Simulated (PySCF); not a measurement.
Rn+: ionisation energy

Rn+ [Xe] 4f14 5d10 6s2 6p5 (2P) → Rn(2+) [Xe] 4f14 5d10 6s2 6p4 (3P), as a difference of total energies. All numbers are calculated (PySCF 2.14, a scalar-relativistic core potential, in aug-cc-pwCVDZ-PP with ECP60MDF). Correlated levels: valence: 5s2 5p6 5d10 frozen. The calculations carry no spin-orbit coupling.

```csv
method,ionisation energy (eV)
UHF,18.869
MP2 (valence),19.374
SCS-MP2 (valence),19.360
CCSD (valence),19.379
CCSD(T) (valence),19.390
```

Task: How much does correlation contribute at CCSD(T) (valence)?

Result: 19.390 − (18.869) = 0.521 eV, measured against UHF.

Spin-orbit coupling is strong in these open shells (close to jj coupling). The scalar numbers leave it out and a first-order estimate fails, so it can dominate the gap to the real levels.

Errors of the correlated levels include the incompleteness of this basis and the frozen core.

For comparison: 18.99 ± 0.06 eV (theoretical estimate listed by NIST; NIST Atomic Spectra Database, ionization energies).
